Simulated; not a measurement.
**CH5InSi: structure from calculated spectroscopic constants**

These gas-phase data were calculated for one isomer of CH5InSi at PBE-D3(BJ)/def2-SVP (harmonic, unscaled wavenumbers; equilibrium rotational constants with average atomic masses):

| Property | Result |
| --- | --- |
| rotational constants | 19.76, 1.503, 1.433 GHz |
| all wavenumbers above 1500 cm⁻¹ | 3031, 2961, 2125, 2124, 2113 |
| dipole moment | 1.99 D (PBE0/def2-TZVPD) |

Candidates:

(1) `C[SiH2][In]`, a singlet
(2) `[SiH3][CH2][In]`, a singlet

Problem. Which candidate do the data belong to?

Solution. Candidate (2). 3 modes lie between 2000 and 2380 cm⁻¹, one for each Si–H bond, while (1) has 2.

The same quantities for all candidates:

|  | rotational constants (GHz) | wavenumbers above 1500 cm⁻¹ | dipole (D) | E above the lowest, PBE-D3(BJ)/def2-SVP (kcal/mol) |
| --- | --- | --- | --- | --- |
| (1) | 15.26, 1.454, 1.359 | 3072, 3071, 2971, 2067, 2057 | 1.76 | 0.0 |
| (2) | 19.76, 1.503, 1.433 | 3031, 2961, 2125, 2124, 2113 | 1.99 | 5.8 |

Harmonic stretches to hydrogen usually lie a few per cent above observed fundamentals. Atoms past krypton carry core potentials. Programs: an electronic-structure code.

Time and hardware: 6 timed runs behind this (inputs of 8 atoms) took 4.2 to 32 s of wall time each (median 8 s), on 2 threads of Arm Neoverse V2. Launch command: `dft run input.yaml --threads 2 --pin off --max-ram 4350MiB --events-out events.jsonl --progress --plain --runs-dir runs`. The hosts were shared, so the times are rough. The program was a development build.
